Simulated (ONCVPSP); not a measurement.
# Pseudopotential generation for nitrogen: ONCV, LDA (Perdew-Zunger), scalar-relativistic.

ONCVPSP 4.0.1 input, shortened (lines: element, Z, core and valence counts, functional; n l f; lmax; l rc ep ncon nbas qcut; lloc lpopt rc5 dvloc0; l nproj debl; icmod fcfact rcfact), LDA (Perdew-Zunger), scalar-relativistic:

```
  N 7.00    1    2        3      upf
    1    0    2.00
    2    0    2.00
    2    1    3.00
    2
    0    1.15    0.00    4    7    5.80
    1    1.95    0.00    4    8    5.70
    2    1.85    0.09    4    7    4.60
    4    5    0.75    4.00
    0    2    2.40
    1    2    2.00
    2    1    3.10
    3    1.75    1.15
```

Does the generator finish with these settings?

Yes, a potential is produced and its reference levels are reproduced.

Estimate the cutoffs (Ha) at which the residual kinetic energy of the hardest occupied pseudo-wave falls to 1 and 0.1 mHa per electron.

39 Ha and 87 Ha.

Does the potential have ghost states?

No bound ghost flagged; no localised positive-energy state flagged.

Which valence shell sets the plane-wave cutoff?

2s: 39 Ha for 1 mHa per electron, against 14 Ha for 2p.

Its largest configuration-test error is +2261 meV (2s2 2p0), which is poor. 1 of 4 tests not solved or not reliable.

The ONCVPSP run behind this took 1.4 s of wall time on one thread (processor not recorded).
